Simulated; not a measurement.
Consider the ligand exchange at a Te–C bond: `FC1N=C1[TeH]` + PH₃ → `P[TeH]` + `FC1C=N1`.

Gas-phase electronic energies from the program, PBE0-D4/def2-TZVP geometries. CBS: MP2 limit from def2 TZ/QZ plus the TZ coupled-cluster correction, frozen cores. This one scheme is used for every species. DFT in def2-TZVPP. B3LYP here is the variant with VWN-RPA as its local correlation; programs differ in this. def2 core potentials past Kr. For Te outer-core shells are correlated without core-valence functions, which leaves a few kJ/mol of doubt a bond.

`FC1N=C1[TeH]`:

Cartesian coordinates in Å:
```
F -1.668 -0.922 0.585
C -0.906 -0.375 -0.398
N 0.177 -1.199 -0.922
C 0.497 -0.216 -0.187
Te 2.165 0.646 0.652
H -1.516 0.222 -1.068
H 1.251 1.845 1.337
```

PH₃:

```xyz
4

P    -0.339   -0.279    0.380
H     0.362    0.915    0.697
H    -0.820    0.240   -0.851
H     0.797   -0.876   -0.227
```

`P[TeH]`:

```xyz
5

P    -0.631    0.543    0.430
Te    1.113   -0.878   -0.585
H    -1.721   -0.309    0.114
H    -0.841    1.362   -0.710
H     2.081   -0.719    0.751
```

`FC1C=N1`:

```xyz
6

F     0.056    0.985   -1.362
C     0.367    0.408   -0.169
C    -0.537   -0.519    0.411
N     0.448   -1.058   -0.161
H     1.110    0.996    0.358
H    -1.445   -0.811    0.923
```

Task: Is it downhill or uphill in electronic energy at CCSD(T)/CBS, and by how much? (An estimate is asked.)

Result: the program gave: Downhill: ΔE = -9.8 kcal/mol.

Task: What do these levels give: revPBE-D4, B3LYP-D4, PBE-QIDH, PBE0, LC-ωPBE, MP2/def2-TZVPP? (Estimate.)

Result: The calculation gave: revPBE-D4 -7.7, B3LYP-D4 -8.7, PBE-QIDH -9.8, PBE0 -10.1, LC-ωPBE -9.9, MP2/def2-TZVPP -7.8 kcal/mol.

Largest T1 diagnostic among the species: 0.013.

At CCSD(T), def2-SVP lies +1.7 kcal/mol from the extrapolated value and def2-TZVPP +1.8 kcal/mol. In def2-TZVPP, CCSD(T) changes the Hartree–Fock value by +3.9 kcal/mol (the triples alone add +0.7 kcal/mol) and MP2 changes it by +4.1 kcal/mol.

Wall times of runs on species here (4 to 7 atoms): CCSD(T)/def2-SVP single point (4 runs), 0.2 to 5.5 s each; PBE-D4/def2-TZVPP single point (4 runs), 0.7 to 2 s each; PBE0-D4/def2-TZVPP single point (4 runs), 0.65 to 2.3 s each; B3LYP-D4/def2-TZVPP single point (4 runs), 0.85 to 3.4 s each; PBE0-D4/def2-TZVP relaxation (4 runs), 2.5 to 24 s each; PBE0-D4/def2-TZVP vibrational analysis (4 runs), 8.5 to 85 s each. They ran on 2 to 4 threads of Arm Neoverse V1 (where recorded). Some hosts were shared, and the program was a development build.
